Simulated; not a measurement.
The numbers below are computed, except where a source is named.
All-electron atom: Db5+ in [Rn] 5f14. Code: a radial shooting solver on a logarithmic mesh with Libxc functionals. Model: scalar-relativistic Kohn-Sham, PBEsol, spin-unpolarised, spherical densities, finite nucleus; Fermi nuclear charge, rms radius 5.96 fm (estimated from 0.836 A^(1/3) + 0.57 fm).

X-ray form factor f0, the Fourier transform of the density (f0(0) = 100):

sin(theta)/lambda (1/angstrom),f0 (electrons)
0.05,99.277
0.1,97.191
0.15,93.969
0.2,89.931
0.25,85.420
0.3,80.748
0.4,71.800
0.5,64.094
0.6,57.750
0.8,48.187
1,41.329
1.25,34.983
1.5,29.992
2,22.146

Time and hardware: the calculation behind this needed 0.19 s of wall time on one thread (processor not recorded).
